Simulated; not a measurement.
Values are calculated unless marked as measured or tabulated.
Ba3.5+, 52.5 electrons, occupied as [Kr] 4d10 5s2 5p(up 2.5, down 2) (fractional occupations, a model configuration). Code: a radial shooting solver on a logarithmic mesh with Libxc functionals. Model: scalar-relativistic Kohn-Sham, PBEsol, spin-polarised, spherical densities, finite nucleus; Fermi nuclear charge, rms radius 4.8378 fm.

Normalised radial functions P(r) = r R(r), r in bohr:

```
   r/bohr * 4d up, o 5p down (the largest magnitude, 1.24, reaches the edge; | marks zero, & curves that meet)
  0.00119                             &
 0.001574                             &
 0.002066                             &
 0.002733                             &
 0.003617                             &
 0.004785                             &
 0.006281                             &
 0.008311                             *o
    0.011                             *o
  0.01455                             *o
   0.0191                             * o
  0.02527                             |* o
  0.03343                             |*  o
  0.04424                             | * o
  0.05806                             |   &
  0.07683                             |   o  *
   0.1017                             |o         *
   0.1345                          o  |             *
   0.1765                       o     |              *
   0.2336                       o     |           *
   0.3091                           o | *
   0.4089                  *          |    o
   0.5411      *                      |         o
   0.7102  *                          |      o
   0.9397       *                 o   |
    1.243              o *            |
    1.645          o            *     |
    2.159              o            * |
    2.857                     o       *
     3.78                          o  *
    5.002                             &
```

4d up: eigenvalue -122.12 eV, 1 radial node at r = 0.324 bohr, <r> = 0.798 bohr, 90 % of the charge inside 1.20 bohr. 5p down: eigenvalue -47.806 eV, 3 radial nodes at r = 0.112, 0.333, 0.854 bohr, <r> = 1.80 bohr, 90 % of the charge inside 2.59 bohr.

Cost: the calculation behind this needed 0.28 s of wall time on one thread (processor not recorded).
